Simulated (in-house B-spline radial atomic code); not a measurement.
The outermost shell (largest non-relativistic mean radius) with and without relativity; Dirac values are averaged over j. Computed with a radial B-spline atomic code at the basis-set limit: non-relativistic Hartree-Fock and Dirac-Hartree-Fock, averages of the configuration (point nuclei without relativity, finite nuclei with it).

For ions that NIST doesn't list, the configuration is carried over from the isoelectronic series.

```json
{"ion": "O+", "configuration": "[He] 2s2 2p3", "outermost shell": "2p", "radius non-relativistic (bohr)": "1.0965", "radius Dirac (bohr)": "1.0964", "radius change (%)": "-0.011061", "level non-relativistic (eV)": "-33.857", "level Dirac (eV)": "-33.849", "spin-orbit splitting (eV)": "0.042834"}
{"ion": "Mg+", "configuration": "[Ne] 3s1", "outermost shell": "?", "radius non-relativistic (bohr)": "?", "radius Dirac (bohr)": "?", "radius change (%)": "?", "level non-relativistic (eV)": "?", "level Dirac (eV)": "?", "spin-orbit splitting (eV)": "?"}
{"ion": "Mn+", "configuration": "[Ar] 3d5 4s1", "outermost shell": "4s", "radius non-relativistic (bohr)": "2.9746", "radius Dirac (bohr)": "2.9465", "radius change (%)": "-0.94776", "level non-relativistic (eV)": "-14.332", "level Dirac (eV)": "-14.482", "spin-orbit splitting (eV)": "-"}
{"ion": "Zn+", "configuration": "[Ar] 3d10 4s1", "outermost shell": "?", "radius non-relativistic (bohr)": "?", "radius Dirac (bohr)": "?", "radius change (%)": "?", "level non-relativistic (eV)": "?", "level Dirac (eV)": "?", "spin-orbit splitting (eV)": "?"}
{"ion": "Se+", "configuration": "[Ar] 3d10 4s2 4p3", "outermost shell": "4p", "radius non-relativistic (bohr)": "2.1406", "radius Dirac (bohr)": "2.1324", "radius change (%)": "-0.38064", "level non-relativistic (eV)": "-20.040", "level Dirac (eV)": "-20.044", "spin-orbit splitting (eV)": "0.44811"}
{"ion": "Nb+", "configuration": "[Kr] 4d4", "outermost shell": "4d", "radius non-relativistic (bohr)": "2.0079", "radius Dirac (bohr)": "2.0354", "radius change (%)": "1.3711", "level non-relativistic (eV)": "-13.749", "level Dirac (eV)": "-13.502", "spin-orbit splitting (eV)": "0.14774"}
{"ion": "Sn+", "configuration": "[Kr] 4d10 5s2 5p1", "outermost shell": "5p", "radius non-relativistic (bohr)": "2.9727", "radius Dirac (bohr)": "2.9437", "radius change (%)": "-0.97456", "level non-relativistic (eV)": "-13.810", "level Dirac (eV)": "-13.832", "spin-orbit splitting (eV)": "0.5219"}
{"ion": "Gd+", "configuration": "[Xe] 4f7 5d1 6s1", "outermost shell": "6s", "radius non-relativistic (bohr)": "4.0893", "radius Dirac (bohr)": "3.8588", "radius change (%)": "-5.6362", "level non-relativistic (eV)": "-10.500", "level Dirac (eV)": "-11.19", "spin-orbit splitting (eV)": "-"}
{"ion": "Tm+", "configuration": "[Xe] 4f13 6s1", "outermost shell": "?", "radius non-relativistic (bohr)": "?", "radius Dirac (bohr)": "?", "radius change (%)": "?", "level non-relativistic (eV)": "?", "level Dirac (eV)": "?", "spin-orbit splitting (eV)": "?"}
{"ion": "Db+", "configuration": "[Rn] 5f14 6d2 7s2", "outermost shell": "7s", "radius non-relativistic (bohr)": "3.6822", "radius Dirac (bohr)": "3.0106", "radius change (%)": "-18.24", "level non-relativistic (eV)": "-12.017", "level Dirac (eV)": "-15.317", "spin-orbit splitting (eV)": "-"}
{"ion": "Cn+", "configuration": "[Rn] 5f14 6d10 7s1", "outermost shell": "7s", "radius non-relativistic (bohr)": "3.2944", "radius Dirac (bohr)": "2.3741", "radius change (%)": "-27.937", "level non-relativistic (eV)": "-13.290", "level Dirac (eV)": "-21.268", "spin-orbit splitting (eV)": "-"}
```

Task: Fill in the row of Mg+.

Result: outermost shell: 3s; radius non-relativistic (bohr): 2.8406; radius Dirac (bohr): 2.8361; radius change (%): -0.15727; level non-relativistic (eV): -14.733; level Dirac (eV): -14.756.

Task: Fill in the row of Zn+.

Result: outermost shell: 4s; radius non-relativistic (bohr): 2.5663; radius Dirac (bohr): 2.5256; radius change (%): -1.5885; level non-relativistic (eV): -16.645; level Dirac (eV): -16.946.

Task: Fill in the row of Tm+.

Result: outermost shell: 6s; radius non-relativistic (bohr): 4.0693; radius Dirac (bohr): 3.8048; radius change (%): -6.5001; level non-relativistic (eV): -10.449; level Dirac (eV): -11.188.

Run times: 22 timed runs behind this took 0.03 to 2.5 s of wall time each (median 0.45 s), on one thread (processor not recorded).
